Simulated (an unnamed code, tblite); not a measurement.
Cost and result up the ladder for AlMe2(NH2) (C2H8AlN) (12 atoms). Charge 0, multiplicity 1. Geometry: PBE-D4/def2-SVP.

Cartesian coordinates in Å:
```
Al 0.132 0.100 0.079
C -1.710 0.272 0.755
H -1.807 1.012 1.577
H -2.088 -0.701 1.137
H -2.407 0.579 -0.055
C 0.627 -1.093 -1.407
H 1.714 -1.082 -1.632
H 0.091 -0.814 -2.339
H 0.342 -2.145 -1.189
N 1.419 1.076 0.855
H 1.279 1.731 1.627
H 2.407 1.067 0.592
```

The unnamed code on 4 threads of Arm Neoverse V2 on a shared host; xTB runs through tblite. Times are rough, summed over both states, and most runs start from the orbitals of an earlier one. PBE0-D4/def2-TZVP serves as the yardstick here, not as an exact answer. The other state is a triplet.

The xTB rows come from tblite. HOMO above LUMO, or a gap near zero within one spin, warns that the state may not be the lowest or that an electron is smeared out.

xTB has no spin-polarisation term.

```tsv
level	functions	wall time	vertical triplet (eV)	difference from PBE0-D4/def2-TZVP (eV)	remarks
GFN2-xTB	29	–	4.66	-1.01	–
GFN1-xTB	37	–	5.32	-0.34	–
PBE-D4/def2-TZVP	178	5.3 s	5.24	-0.43	gap within one spin near zero (triplet)
PBE0-D4/def2-TZVP	178	6.4 s	5.67	0.00	–
r2SCAN-D4/def2-TZVP	178	16 s	5.41	-0.26	gap within one spin near zero (triplet)
```
